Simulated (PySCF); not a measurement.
Input for PySCF:
```python
from pyscf import gto, scf, mcscf, mp
import numpy

mol = gto.Mole()
mol.atom = '''
    B     0.630045    0.442828   -0.212780
    F     1.437949   -0.232662   -1.068675
    F     1.089444    0.479438    1.059535
    F     0.085441    2.135492   -0.881910
    C    -1.804345    0.177424    0.680243
    N    -0.793414   -0.472698   -0.155653
    C    -0.519827   -1.845054    0.274634
    H    -2.738066   -0.386531    0.675564
    H    -1.420732    0.242849    1.696925
    H    -1.979112    1.185966    0.312369
    H    -1.112473   -0.481069   -1.124337
    H    -1.428795   -2.447984    0.262139
    H    -0.113618   -1.815208    1.284182
    H     0.225586   -2.285340   -0.383802
'''
mol.basis = 'sto-3g'
mol.charge = 0
mol.spin = 0
mol.verbose = 4
mol.build()

mf = scf.RHF(mol)
mf.kernel()
mc = mcscf.CASSCF(mf, 4, 4)
mc.fix_spin_(ss=0.0)
noons, natorbs = mcscf.addons.make_natural_orbitals(mp.MP2(mf).run())
mc.kernel(natorbs)
occ = numpy.linalg.eigvalsh(mc.fcisolver.make_rdm1(mc.ci, mc.ncas, mc.nelecas))[::-1]
ss = mc.fcisolver.spin_square(mc.ci, mc.ncas, mc.nelecas)[0]
print('natural occupations', occ.round(4), ' <S^2>', round(ss, 4))
```

Question: What does this run give for the SCF-reference Mulliken (on the basis functions themselves) charges in atom order, nuclear repulsion energy, number of basis functions, SCF-reference HOMO-LUMO gap, total energy?

Answer: 
- SCF-reference Mulliken (on the basis functions themselves) charges in atom order = B1 0.51, F2 -0.27, F3 -0.27, F4 -0.32, C5 -0.09, N6 -0.31, C7 -0.09, H8 0.08, H9 0.10, H10 0.12, H11 0.24, H12 0.08, H13 0.10, H14 0.11
- nuclear repulsion energy = 333.4003 Eh
- number of basis functions = 42
- SCF-reference HOMO-LUMO gap = 18.53 eV
- total energy = -451.2276 Eh
